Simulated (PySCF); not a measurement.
Species: C₃H₅F₂NS.
Cartesian coordinates in Å at the GFN2-xTB level; atoms count from 1:
```
atom  x, y, z in Å
N1    -1.7486    0.3298    0.0437
C2    -0.8588   -0.6679    0.1397
S3    -1.1269   -1.9929    1.0598
C4     0.4181   -0.4936   -0.6393
C5     1.3575    0.4536    0.0999
F6     2.5246    0.5838   -0.5674
F7     0.8203    1.7013    0.1602
H8    -2.5822    0.2865    0.6074
H9    -1.5231    1.1958   -0.4189
H10    0.2182   -0.0762   -1.6300
H11    0.9227   -1.4537   -0.7445
H12    1.5794    0.1328    1.1281
```

Level of theory: CAM-B3LYP/def2-SVPD in PySCF (dipole) on a GFN2-xTB geometry, gas phase.

Masses are those of the commonest isotopes; rigid-rotor values at the optimised geometry. The values belong to one conformer with, in the numbering `[NH2:1][C:2](=[S:3])[CH2:4][CH:5]([F:6])[F:7]`, H–N1–C2–S3 4° and 171°, N1–C2–C4–C5 78°, C2–C4–C5–F6 178°.

Task: Give the principal moments of inertia and the rotational constants in MHz.

Result: Ia = 122.80, Ib = 412.19, Ic = 486.37 u·Å²; 505379 MHz·u·Å²/I gives A = 4115, B = 1226, C = 1039 MHz.

Task: Classify the top.

Result: An asymmetric top: κ = (2 × 1226 − 4115 − 1039)/(4115 − 1039) = -0.88.

Task: Is it planar, by Δ = Ic − Ia − Ib?

Result: Not planar: Δ = Ic − Ia − Ib = -48.62 u·Å². For a rigid frame Δ = −2 Σ m c², so Σ m c² = 24.31 u·Å² lies off the ab plane: 5.75 from hydrogen and 18.56 from heavier atoms. The atom farthest from that plane is 1.69 Å away.

Task: Give the other two planar moments, Paa and Pbb, and the rms extents of the mass along the axes.

Result: Paa = Σ m a² = (Ib + Ic − Ia)/2 = 387.87 and Pbb = Σ m b² = (Ia + Ic − Ib)/2 = 98.49 u·Å². With the mass M = 125.01 u, the rms extents √(P/M) along a, b and c are 1.76, 0.89, 0.44 Å.

Task: Which types of transition are allowed, and where do some lines up to J = 4 fall?

Result: The dipole components are |μa| = 0.75 D, |μb| = 2.40 D, |μc| = 0.97 D. Intensities carry the squares of the components, which stand as 0.10 : 1.00 : 0.16 (a : b : c). Some lines, for components of 0.1 D or more:

```tsv
type	branch	J(Ka,Kc)	MHz	lower level (cm⁻¹)
b	R	4(1,3) ← 3(2,2)	1023	0.851
a	R	1(0,1) ← 0(0,0)	2265	0.000
c	Q	3(1,3) ← 3(0,3)	2460	0.452
c	Q	1(1,1) ← 1(0,1)	2889	0.076
b	Q	3(1,2) ← 3(0,3)	3582	0.452
a	R	2(1,1) ← 1(1,0)	4717	0.178
c	R	1(1,0) ← 0(0,0)	5342	0.000
a	R	3(1,3) ← 2(1,2)	6510	0.317
c	R	2(1,1) ← 1(0,1)	7794	0.076
a	R	4(0,4) ← 3(0,3)	8974	0.452
a	R	4(3,2) ← 3(3,1)	9078	1.349
b	R	3(1,3) ← 2(0,2)	9221	0.226
a	R	4(1,3) ← 3(1,2)	9416	0.571
c	R	3(1,2) ← 2(0,2)	10343	0.226
c	R	4(1,3) ← 3(0,3)	12998	0.452
b	R	2(2,1) ← 1(1,0)	13385	0.178
b	R	2(2,0) ← 1(1,1)	13581	0.172
b	Q	4(3,1) ← 4(2,2)	14814	1.158
c	R	3(2,2) ← 2(1,2)	16025	0.317
c	Q	4(4,1) ← 4(3,1)	20863	1.652
b	Q	4(4,0) ← 4(3,1)	20863	1.652
b	R	3(3,1) ← 2(2,0)	21706	0.625
c	R	3(3,1) ← 2(2,1)	21715	0.625
b	R	3(3,0) ← 2(2,1)	21715	0.625
b	R	4(3,2) ← 3(2,1)	23953	0.853
b	R	4(3,1) ← 3(2,2)	23999	0.851
b	R	4(4,1) ← 3(3,0)	29942	1.349
c	R	4(4,0) ← 3(3,0)	29942	1.349
```

No frequency check. Constants of a rigid frame at the computed geometry: no zero-point averaging, no centrifugal distortion. Quadrupole hyperfine structure (14N) is left out.

Timing: the TDDFT CAM-B3LYP/def2-SVPD run behind this (12 atoms in its input) needed 30 s of wall time on one thread of Arm Neoverse V1, with a peak memory of 0.83 GiB. The host was shared with other jobs.
